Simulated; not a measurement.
Coupled-cluster diagnostics for Pd(edt)2 (C₄H₄PdS₄).

Geometry of the singlet (r2SCAN-D4/def2-SVP):

Cartesian coordinates in Å:
```
Pd -0.0001 0.0000 0.0000
S -0.0436 0.6816 -2.1790
C 1.3901 1.5898 -2.3188
C 2.2598 1.7705 -1.2631
S 1.9805 1.1020 0.2779
H 1.5997 2.0342 -3.2997
H 3.1757 2.3616 -1.3866
S 0.0435 -0.6815 2.1790
C -1.3901 -1.5897 2.3188
C -2.2599 -1.7704 1.2631
S -1.9806 -1.1020 -0.2780
H -1.5995 -2.0344 3.2996
H -3.1756 -2.3619 1.3867
```

In the def2 sets Pd takes a core potential; there is no spin–orbit coupling. Correlated methods freeze 24 core orbitals; core or outer-core shells of Pd are correlated, in sets that lack core-valence functions.

Problem. Estimate the CCSD(T) correlation energy, the shares of MP2 and (T), T1 and the reference's ⟨S²⟩ for: charge 0, singlet, own geometry in def2-SVP; and the rough time on 4 threads of Intel Xeon on a shared host.

Solution. 
```
                          state     basis  correlation (eV)  MP2 share (%)  (T) share (%)     T1  ⟨S²⟩ (pure)  wall time                                          remarks
charge 0, singlet, own geometry  def2-SVP           -44.282           95.6            5.6  0.026  0.00 (0.00)    5.7 min  flagged by the program, restricted SCF unstable
```
Customary marks for T1 are 0.02 (closed shells), 0.045 (open shells) and about 0.05 (3d metals). T1 exceeds 0.02 in 1 of 1 rows and 0.045 in 0; the higher it lies, the less the single-reference result can be trusted.
